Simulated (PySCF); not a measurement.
Geometry:
```json
{"atom": "Ti1", "x (Å)": "-1.225", "y (Å)": "-1.223", "z (Å)": "-0.011"}
{"atom": "F2", "x (Å)": "-0.979", "y (Å)": "-0.924", "z (Å)": "1.750"}
{"atom": "F3", "x (Å)": "-0.910", "y (Å)": "-0.962", "z (Å)": "-1.767"}
{"atom": "N4", "x (Å)": "1.102", "y (Å)": "-0.988", "z (Å)": "-0.014"}
{"atom": "C5", "x (Å)": "1.666", "y (Å)": "-1.337", "z (Å)": "1.290"}
{"atom": "C6", "x (Å)": "1.659", "y (Å)": "-1.880", "z (Å)": "-1.033"}
{"atom": "C7", "x (Å)": "1.352", "y (Å)": "0.416", "z (Å)": "-0.360"}
{"atom": "C8", "x (Å)": "0.412", "y (Å)": "1.353", "z (Å)": "0.371"}
{"atom": "N9", "x (Å)": "-0.990", "y (Å)": "1.106", "z (Å)": "0.017"}
{"atom": "C10", "x (Å)": "-1.333", "y (Å)": "1.681", "z (Å)": "-1.284"}
{"atom": "C11", "x (Å)": "-1.887", "y (Å)": "1.654", "z (Å)": "1.037"}
{"atom": "H12", "x (Å)": "2.770", "y (Å)": "-1.272", "z (Å)": "1.266"}
{"atom": "H13", "x (Å)": "1.368", "y (Å)": "-2.363", "z (Å)": "1.544"}
{"atom": "H14", "x (Å)": "1.270", "y (Å)": "-0.681", "z (Å)": "2.072"}
{"atom": "H15", "x (Å)": "2.756", "y (Å)": "-1.764", "z (Å)": "-1.104"}
{"atom": "H16", "x (Å)": "1.193", "y (Å)": "-1.660", "z (Å)": "-2.000"}
{"atom": "H17", "x (Å)": "1.419", "y (Å)": "-2.917", "z (Å)": "-0.766"}
{"atom": "H18", "x (Å)": "1.216", "y (Å)": "0.520", "z (Å)": "-1.445"}
{"atom": "H19", "x (Å)": "2.401", "y (Å)": "0.691", "z (Å)": "-0.138"}
{"atom": "H20", "x (Å)": "0.689", "y (Å)": "2.403", "z (Å)": "0.156"}
{"atom": "H21", "x (Å)": "0.511", "y (Å)": "1.210", "z (Å)": "1.456"}
{"atom": "H22", "x (Å)": "-1.267", "y (Å)": "2.784", "z (Å)": "-1.251"}
{"atom": "H23", "x (Å)": "-2.359", "y (Å)": "1.387", "z (Å)": "-1.544"}
{"atom": "H24", "x (Å)": "-0.675", "y (Å)": "1.291", "z (Å)": "-2.066"}
{"atom": "H25", "x (Å)": "-1.765", "y (Å)": "2.749", "z (Å)": "1.125"}
{"atom": "H26", "x (Å)": "-2.923", "y (Å)": "1.424", "z (Å)": "0.759"}
{"atom": "H27", "x (Å)": "-1.676", "y (Å)": "1.173", "z (Å)": "1.999"}
{"atom": "F28", "x (Å)": "-2.962", "y (Å)": "-0.952", "z (Å)": "-0.051"}
{"atom": "F29", "x (Å)": "-0.953", "y (Å)": "-2.960", "z (Å)": "0.022"}
```

Geometry: PBE0-D3(BJ)/def2-SVP; GIAO shifts from PySCF 2.14.0 with density-fitted response routines, gas phase, non-relativistic, averaged over equivalent atoms.

At PBE0/pcSseg-1 (pcSseg-2 on Ti) (357 basis functions):
| atoms | δ (ppm) |
| --- | --- |
| Ti1 | -1017.2 |
| F28/F29 | 277.1 |
| F2/F3 | 198.6 |
| N4/N9 | 67.0 |
| C7/C8 | 56.8 |
| C5/C6/C10/C11 | 48.1 |
| H12/H13/H14/H15/H16/H17/H22/H23/H24/H25/H26/H27 | 2.53 |
| H18/H19/H20/H21 | 2.30 |

References, each an isolated molecule treated in the same way: 49Ti (σ = -940.31 ppm) vs TiCl4; 19F (σ = 177.25 ppm) against CFCl3; 15N (σ = 265.67 ppm) vs NH3; TMS for 13C (σ = 184.41 ppm) and 1H (σ = 31.27 ppm).

Problem. Estimate the result of repeating the calculation with PBE/pcSseg-1 (pcSseg-2 on Ti).

Solution. 
| atoms | δ at PBE/pcSseg-1 (pcSseg-2 on Ti) | change |
| --- | --- | --- |
| Ti1 | -892.1 | +125.1 |
| F28/F29 | 272.0 | -5.1 |
| F2/F3 | 203.3 | +4.7 |
| N4/N9 | 78.1 | +11.1 |
| C7/C8 | 59.1 | +2.3 |
| C5/C6/C10/C11 | 49.6 | +1.5 |
| H12/H13/H14/H15/H16/H17/H22/H23/H24/H25/H26/H27 | 2.57 | +0.04 |
| H18/H19/H20/H21 | 2.37 | +0.07 |

Shifts are taken against calculated references (same method and geometry level): 49Ti (σref -987.14) vs TiCl4; CFCl3 for 19F (σref 144.73); NH3 for 15N (σref 265.06); TMS for 13C (σref 180.03) and 1H (σref 31.20).

The largest change is at Ti1 (Ti bonded to 4 F, 2 N). Cost: 357 basis functions, 3.3 min wall time (6.9 min CPU) on 2 threads of an Intel Xeon Platinum 8488C, shared host.

The averaged H atoms aren't alike in the static structure (σ from 28 to 30 ppm); the average presumes fast exchange among these sites. Unscaled 19F shifts against computed CFCl3 carry errors that often reach 10 to 50 ppm. Experimental scales use liquid or dissolved standards, which lie at an offset from isolated NH3 (liquid NH3: subtract about 20 ppm).
